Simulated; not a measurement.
The numbers below are computed, except where a source is named.
Charge is removed step by step from the 2s1/2 level of Ac81+, starting from [He] 2s2 2p4. Level of theory: Dirac Kohn-Sham, PBE, spin-unpolarised, spherical densities, finite nucleus; open shells are shared between the two j in proportion to 2j + 1; Fermi nuclear charge, rms radius 5.6697 fm (a radial shooting solver on a logarithmic mesh with Libxc functionals).

removed (e)  E - E(0) (eV)  eigenvalue (eV)  E minus straight line (eV)
0                    0.000           -28104                       0.000
0.125               3516.2           -28154                     -21.931
0.25                7038.6           -28205                     -37.595
0.375              10567.3           -28255                     -46.993
0.5                14102.3           -28305                     -50.124
0.625              17643.5           -28355                     -46.989
0.75                 21191           -28405                     -37.589
0.875                24745           -28455                     -21.926
1                    28305           -28505                       0.000

Removing the whole electron costs 28305 eV by Delta-SCF, against 28104 eV from minus the eigenvalue at the starting occupation. Slater's transition state (half an electron removed) gives 28305 eV. Integrating minus the eigenvalue over the occupation (Janak's theorem) gives 28305 eV. The mean slope of the eigenvalue, de/dn, is 401 eV per electron.

Time and hardware: 9 timed runs behind this needed 0.03 to 0.04 s of wall time each (median 0.04 s), on one thread (processor not recorded).
